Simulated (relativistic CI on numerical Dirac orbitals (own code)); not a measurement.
What each ingredient does to the levels of Bh28+

Base calculation: Dirac-Coulomb-Breit CI, KLI orbitals optimised for each configuration, QED by a radiative potential, unscaled Slater integrals.

Configurations in the expansion (outside the closed core [Kr] 4d10 4f14): 5s²5p⁶5d¹⁰5f, 5s²5p⁶5d¹⁰6s, 5s²5p⁶5d¹⁰6p, 5s²5p⁶5d¹⁰5g, 5s²5p⁶5d⁹5f², 5s²5p⁶5d¹⁰6d, 5s²5p⁶5d⁹5f6s, 5s²5p⁶5d⁹5f5g, 5s²5p⁵5d¹⁰5f², 5s²5p⁶5d¹⁰7s, 5s²5p⁶5d¹⁰6f, 5s²5p⁶5d⁹5f6p, 5s²5p⁶5d¹⁰7p, 5s²5p⁶5d¹⁰6g, 5s²5p⁵5d¹⁰5f5g, 5s²5p⁶5d¹⁰7d, 5s5p⁶5d¹⁰5f², 5s²5p⁶5d¹⁰8s, 5s²5p⁵5d¹⁰5f6s, 5s²5p⁶5d¹⁰8p. Double excitations out of closed p, d and f shells are left out; levels of such configurations are missing from the list, as are those of other unlisted configurations, and high levels can miss mixing partners.

Variants: (1) one mean potential for all configurations. Shifts of the energy above 5s²5p⁶5d¹⁰5f ²F°5/2, in cm⁻¹, for the lowest level and the first level of each name with at least 55 % of one term (blank where a level changes its place among those of its configuration and J or its character, or is not in the variant):

| Level | Base | Δ(1) |
| --- | --- | --- |
| 5s²5p⁶5d¹⁰5f ²F°5/2 | 0 | 0 |
| 5s²5p⁶5d¹⁰5f ²F°7/2 | 50394 | -109 |
| 5s²5p⁶5d¹⁰6s ²S1/2 | 74836 | -2570 |
| 5s²5p⁶5d¹⁰6p ²P°1/2 | 440599 | -2933 |
| 5s²5p⁶5d¹⁰6p ²P°3/2 | 949026 | -2566 |
| 5s²5p⁶5d⁹5f² ⁴F3/2 | 1407216 | -1917 |
| 5s²5p⁶5d⁹5f² ⁴P1/2 | 1465844 | -1877 |
| 5s²5p⁶5d⁹5f² ⁴K15/2 | 1472073 | -1964 |
| 5s²5p⁶5d⁹5f6s ⁴P°1/2 | 1482944 | -3920 |
| 5s²5p⁶5d¹⁰6d ²D3/2 | 1485370 | -2769 |
| 5s²5p⁶5d⁹5f² ²D3/2 | 1499708 | -1927 |
| 5s²5p⁶5d⁹5f6s ⁴P°3/2 | 1501034 | -3922 |
| 5s²5p⁶5d⁹5f6s ²P°1/2 | 1513933 | -3914 |
| 5s²5p⁶5d⁹5f² ⁴I15/2 | 1529350 | -1959 |

At this charge transitions that keep the count of f electrons are usually good to a few per cent. Terms inside the open d or f shell come out 10 to 20 % too wide with unscaled integrals. Levels that differ in their count of f electrons can be misplaced by several ten thousand cm⁻¹, since the correlation energy of f electrons is missing or only estimated; rates across such gaps can be off by orders of magnitude.

Ionisation energy from one configuration of each of the two ions, the ground ones as tabulated or assumed: base 716.653 eV.

LS names give the leading component of a level, which can be under half, so a name can repeat, a term be missing and a line seem to break the LS rules.

Cost: of two timed runs behind this, the shorter needed 0.75 s of wall time and the longer 1.7 s, on one thread of Intel Xeon 6975P-C (Granite Rapids). The hosts were shared with other jobs.
